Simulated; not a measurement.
Program: an electronic-structure code. Geometries: PBE0-D4/def2-TZVP. ΔE: electronic, gas phase. CBS: MP2 limit from def2 TZ/QZ plus the TZ coupled-cluster correction, frozen cores. Functionals use def2-TZVPP. Scalar relativity is left out up to krypton. One conformer a species, not always the lowest.

Consider the isomerisation: `CC[C](=O)[ZnH]` → `[ZnH][CH2]C1CO1`.

| level | ΔE (kJ/mol) |
| --- | --- |
| r2SCAN-D4 | 74.0 |
| PBE0-D4 | 69.4 |
| ωB97X-V | 69.5 |
| ωB97M-V | 73.3 |
| MP2/def2-TZVPP | 65.4 |
| SCS-MP2/def2-TZVPP | 73.0 |
| CCSD(T)/def2-TZVPP | 74.9 |
| HF/CBS(def2) | 98.9 |

Q: What does CCSD(T)/CBS give? (Estimate.)

A: The calculation gave: +75.5 kJ/mol. The listed levels differ from it by -1.5, -6.1, -6.0, -2.2, -10.1, -2.5, -0.6, 23.4 kJ/mol.

Largest T1 diagnostic among the species: 0.016.

In def2-TZVPP, CCSD(T) changes the Hartree–Fock value by −23.4 kJ/mol (the triples alone add −0.6 kJ/mol) and MP2 by −32.8 kJ/mol. From PBE to PBE0 (25 % exact exchange), in def2-TZVPP and without D4, ΔE moves by −8.2 kJ/mol.

Wall-clock times of runs on species here (11 atoms): PBE0-D4/def2-TZVPP single point (2 runs), 1.9 to 2.6 s each; PBE0-D4/def2-TZVP relaxation (2 runs), 9.6 to 27 s each. They ran on one NVIDIA H100 GPU, with 2 threads of AMD EPYC 7R13. The hosts and some GPUs were shared with other jobs. The program was a development build.
